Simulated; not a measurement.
Consider the redistribution: `[CH3][SnH2][NH][SiH3]` + `B[CH2][AlH][OH]` → `[BH2][SnH2][CH3]` + `[OH][AlH][CH2]N[SiH3]`.

Isolated molecules relaxed with PBE0-D4/def2-TZVP; ΔE leaves out vibrations. CCSD(T)/CBS adds triple-zeta CCSD(T) − MP2 to the extrapolated MP2 energy (def2 sets, frozen cores). Functionals use def2-TZVPP. B3LYP here is the variant with VWN-RPA as its local correlation; programs differ in this. Elements past krypton have def2 core potentials. For Sn outer-core shells are correlated without core-valence functions, which leaves a few kJ/mol of doubt a bond. One conformer a species, not always the lowest.

`[CH3][SnH2][NH][SiH3]`:

```xyz
13

C     0.988   -1.681   -0.862
Sn    0.984    0.451   -0.859
N    -0.017    1.055    0.803
Si   -1.644    0.700    1.194
H     1.502   -2.046    0.027
H    -0.041   -2.043   -0.854
H     1.491   -2.062   -1.751
H     2.547    1.127   -0.701
H     0.188    1.071   -2.244
H     0.473    1.733    1.367
H    -2.112   -0.301    0.194
H    -1.801    0.115    2.557
H    -2.557    1.878    1.130
```

`B[CH2][AlH][OH]`:

Z-matrix (Å, degrees):
```
C
Al 1 1.973
B 1 1.509 2 102.1
H 1 1.095 2 101.1 3 -121.2
H 1 1.094 2 102.4 3 122.1
O 2 1.693 1 116.1 3 -87.8
H 2 1.582 1 123.1 3 96.2
H 3 1.199 1 120.9 2 89.7
H 3 1.202 1 120.5 2 -84.8
H 6 0.956 2 123.8 1 -176.6
```

`[BH2][SnH2][CH3]`:

Cartesian coordinates in Å:
```
B 0.833 -1.845 0.505
Sn 0.081 0.262 0.722
C -0.689 1.102 -1.096
H 0.734 -2.444 -0.525
H 1.344 -2.403 1.429
H 1.331 1.283 1.304
H -1.164 0.304 1.904
H 0.094 1.133 -1.854
H -1.513 0.492 -1.468
H -1.051 2.116 -0.921
```

`[OH][AlH][CH2]N[SiH3]`:

Z-matrix (Å, degrees):
```
C
Al 1 1.994
N 1 1.467 2 108.1
H 1 1.098 2 107.7 3 -118.2
H 1 1.099 2 112.3 3 124.9
O 2 1.704 1 118.8 3 76.8
H 2 1.582 1 124.1 3 -117.1
Si 3 1.701 1 117.1 2 37.6
H 3 1.009 1 115.8 2 -169.0
H 6 0.955 2 122.8 1 -11.8
H 8 1.484 3 112.7 1 -155.6
H 8 1.518 3 102.2 1 -37.8
H 8 1.491 3 118.3 1 76.1
```

| level | ΔE (kJ/mol) | difference from CCSD(T)/CBS |
| --- | --- | --- |
| PBE-D4 | 153.5 | -12.3 |
| PBE0-D4 | 154.5 | -11.3 |
| B3LYP-D4 | 161.2 | -4.6 |
| ωB97X-V | 157.6 | -8.2 |
| B2PLYP | 166.9 | 1.1 |
| PBE | 154.0 | -11.8 |
| r2SCAN | 165.3 | -0.5 |
| B3LYP | 162.0 | -3.8 |
| HF/def2-TZVPP | 164.8 | -1.0 |
| MP2/def2-TZVPP | 172.3 | 6.5 |
| CCSD/def2-TZVPP | 161.1 | -4.7 |
| CCSD(T)/def2-TZVPP | 162.7 | -3.1 |
| HF/def2-QZVPP | 166.0 | 0.2 |
| MP2/def2-QZVPP | 174.5 | 8.7 |
| HF/CBS(def2) | 166.2 | 0.4 |
| CCSD/CBS(def2) | 164.3 | -1.5 |
| CCSD(T)/CBS | 165.8 | 0 |

Largest T1 diagnostic among the species: 0.013.

CCSD(T)/CBS has its own doubt, a few kJ/mol and more with outer-core shells, so smaller differences from it don't rank the levels.

Wall times of runs on species here (10 to 13 atoms): PBE-D4/def2-TZVPP single point (4 runs), 2.7 to 3.7 s each; PBE0-D4/def2-TZVPP single point (4 runs), 2.7 to 4.6 s each; wB97X-V/def2-TZVPP single point (4 runs), 8.5 to 12 s each; MP2/def2-QZVPP single point (4 runs), 19 to 38 s each; PBE0-D4/def2-TZVP vibrational analysis (3 runs), 1.9 to 3.5 min each; CCSD(T)/def2-TZVPP single point (4 runs), 66 s to 5.6 min each. They ran on 2 to 4 threads of Arm Neoverse V1 or Arm Neoverse V2. The hosts were shared, and the program was a development build.
